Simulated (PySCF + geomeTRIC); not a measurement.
A geometry relaxed with B3LYP-D3(BJ)/def2-TZVP (PySCF + geomeTRIC), charge 0, multiplicity 1:

```xyz
10

H     -1.8641     1.1350     0.1801
N     -0.8319    -0.6605     0.0189
H      0.6032    -0.4961    -1.4745
H      2.6131     0.4389    -0.0423
C     -1.8296     0.0460     0.3222
H      1.7051    -0.8719     1.2666
H     -2.7118    -0.4274     0.7476
C      0.3416    -0.0066    -0.5194
B      1.6458    -0.1600     0.3157
H      0.1687     1.0517    -0.7845
```

Task: Write the SMILES of this molecule.

Result: `BCN=C`
